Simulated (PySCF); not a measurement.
# Magnetisability: `InChI=1S/C5H8GeOS/c1-2-3-4-7-5-8-6/h1,3-4H,5H2,6H3/b4-3+`

Molfile (atoms numbered from 1):
```
C5H8GeOS
     RDKit          3D

 16 15  0  0  0  0  0  0  0  0999 V2000
   -3.8575    0.8519   -0.0396 C   0  0  0  0  0  0  0  0  0  0  0  0
   -2.7629    0.3584   -0.0414 C   0  0  0  0  0  0  0  0  0  0  0  0
   -1.4832   -0.2287   -0.0923 C   0  0  0  0  0  0  0  0  0  0  0  0
   -0.7165   -0.3200    0.9943 C   0  0  0  0  0  0  0  0  0  0  0  0
    0.5296   -0.8654    1.0999 O   0  0  0  0  0  0  0  0  0  0  0  0
    1.0673   -1.5066   -0.0049 C   0  0  0  0  0  0  0  0  0  0  0  0
    1.6936   -0.3143   -1.2605 S   0  0  0  0  0  0  0  0  0  0  0  0
    2.4304    1.1331    0.2345 Ge  0  0  0  0  0  4  0  0  0  0  0  0
   -4.8124    1.2854   -0.0290 H   0  0  0  0  0  0  0  0  0  0  0  0
   -1.1682   -0.5844   -1.0632 H   0  0  0  0  0  0  0  0  0  0  0  0
   -1.0314    0.0652    1.9546 H   0  0  0  0  0  0  0  0  0  0  0  0
    1.9162   -2.0889    0.3556 H   0  0  0  0  0  0  0  0  0  0  0  0
    0.3499   -2.1605   -0.5076 H   0  0  0  0  0  0  0  0  0  0  0  0
    3.2034    0.4002    1.2899 H   0  0  0  0  0  0  0  0  0  0  0  0
    1.3075    1.9031    0.8646 H   0  0  0  0  0  0  0  0  0  0  0  0
    3.3267    2.0805   -0.4988 H   0  0  0  0  0  0  0  0  0  0  0  0
  1  2  3  0
  2  3  1  0
  3  4  2  0
  4  5  1  0
  5  6  1  0
  6  7  1  0
  7  8  1  0
  1  9  1  0
  3 10  1  0
  4 11  1  0
  6 12  1  0
  6 13  1  0
  8 14  1  0
  8 15  1  0
  8 16  1  0
M  END
```

The calculation used GIAO HSE06/pcseg-1 magnetisability, rotational g tensor and spin-rotation constants, non-relativistic, gas phase in PySCF 2.14.0. Geometry: GFN2-xTB.

The calculation is non-relativistic, which matters for the atoms heavier than Zn.

(1) What are the magnetisability and the molar susceptibility?

(2) Split it along the inertial axes a, b, c into diamagnetic and paramagnetic parts about the centre of mass, with the quadrupole moment.

(3) And the rotational g tensor?

## Answers

(1) Isotropic -1661 × 10⁻³⁰ J/T², or -100.0 × 10⁻⁶ cm³/mol; principal values -1737, -1648, -1599 × 10⁻³⁰ J/T², anisotropy 121 × 10⁻³⁰ J/T² (root of half the summed squared differences of the principal values). The susceptibility is in cgs units.

(2) 
```
axis  χ (10⁻⁶ cm³/mol)  diamagnetic (10⁻⁶ cm³/mol)  paramagnetic (10⁻⁶ cm³/mol)  summed x² of all electrons (Å²)  quadrupole Θ (D Å)
   a             -99.7                      -674.9                        575.2                            419.9               +0.59
   b            -101.2                     -2049.9                       1948.7                             95.9               +4.45
   c             -99.3                     -2188.3                       2089.0                             63.2               -5.04
```
Anisotropies 2χaa − χbb − χcc = +1.1 and 2χbb − χaa − χcc = -3.4 × 10⁻⁶ cm³/mol. Θ is traceless in Buckingham's convention.

(3) 
```tsv
axis	rotational constant (GHz)	g	nuclear part	electronic part
a	2.1086	-0.0192	0.5506	-0.5698
b	0.5754	-0.0055	0.5213	-0.5267
c	0.5376	-0.0042	0.5234	-0.5276
```
Asymmetric top; isotopes 12C, 74Ge, 1H, 16O, 32S; no vibrational averaging.

The PySCF run behind this (16 atoms in its input) took 79 s of wall time on one thread of Arm Neoverse V1, with a peak memory of 0.98 GiB. The host was shared, so the time is rough.
